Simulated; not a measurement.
Program: an electronic-structure code.

Input:

```yaml
crystal:
  periodic: [false, false, false]
  atoms:
    - { symbol: C, position_ang: [0.302189, -2.311081, 0.05057] }
    - { symbol: Si, position_ang: [-0.518775, -0.688751, -0.341762] }
    - { symbol: F, position_ang: [-2.122251, -0.860816, -0.112747] }
    - { symbol: F, position_ang: [-0.336219, -0.382855, -1.93859] }
    - { symbol: Si, position_ang: [0.250351, 1.250474, 0.735346] }
    - { symbol: "N", position_ang: [-0.172072, 2.520491, -0.36704] }
    - { symbol: H, position_ang: [-0.129353, -3.121771, -0.558968] }
    - { symbol: H, position_ang: [0.16451, -2.56968, 1.113133] }
    - { symbol: H, position_ang: [1.383938, -2.260898, -0.152816] }
    - { symbol: H, position_ang: [1.712195, 1.074057, 1.043928] }
    - { symbol: H, position_ang: [-0.426636, 1.46709, 2.047647] }
    - { symbol: H, position_ang: [-0.069766, 2.350938, -1.363321] }
    - { symbol: H, position_ang: [-0.017613, 3.498102, -0.14068] }
basis:
  gaussian: { orbitals: def2-SVP }
hamiltonian:
  xc: b3lyp
  dispersion: d4
neb:
  order_check: false
  images: 5
  f_tol: 0.05
  max_iterations: 8
  optimiser: bfgs
  climbing: immediate
  final_atoms:
    - { symbol: C, position_ang: [-0.27954889, -2.04455307, 0.35303872] }
    - { symbol: Si, position_ang: [0.22399569, -0.72213193, -0.8538142] }
    - { symbol: F, position_ang: [-1.04035955, -0.4378068, -1.8511082] }
    - { symbol: F, position_ang: [1.41997533, -1.29442654, -1.80106399] }
    - { symbol: Si, position_ang: [0.77469126, 1.35432672, 0.08215472] }
    - { symbol: "N", position_ang: [-0.76403272, 1.93915652, 0.65743031] }
    - { symbol: H, position_ang: [-0.65574595, -2.93651978, -0.1736947] }
    - { symbol: H, position_ang: [-1.07652449, -1.66364687, 1.01181615] }
    - { symbol: H, position_ang: [0.57268509, -2.34479066, 0.98359154] }
    - { symbol: H, position_ang: [1.50461879, 2.20648439, -0.91420326] }
    - { symbol: H, position_ang: [1.67693993, 1.19146827, 1.26064124] }
    - { symbol: H, position_ang: [-1.53631671, 1.96347915, -0.00413532] }
    - { symbol: H, position_ang: [-0.79987978, 2.75426061, 1.26404699] }
  initial_path: idpp
```

Command:

```bash
$ dft run input.yaml --threads 2 --pin off --max-ram 3072MiB --backend cpu --events-out ev --progress --plain --runs-dir out
```

Task: What happens when this is run?

Result: The input was rejected before any iteration.

```
Error: YAML parse error: error: line 27 column 14: unknown variant `bfgs`, expected one of quadratic_models, fire, lbfgs
  --> <input>:27:14
   |
25 |   f_tol: 0.05
26 |   max_iterations: 8
27 |   optimiser: bfgs
   |              ^ unknown variant `bfgs`, expected one of quadratic_models, fire, lbfgs
28 |   climbing: immediate
29 |   final_atoms:
```

Time and hardware: the B3LYP-D4/def2-SVP path search behind this (13 atoms in its input) lasted 0.03 s of wall time on 2 threads of Arm Neoverse V1. The host was shared, and the program was a development build.
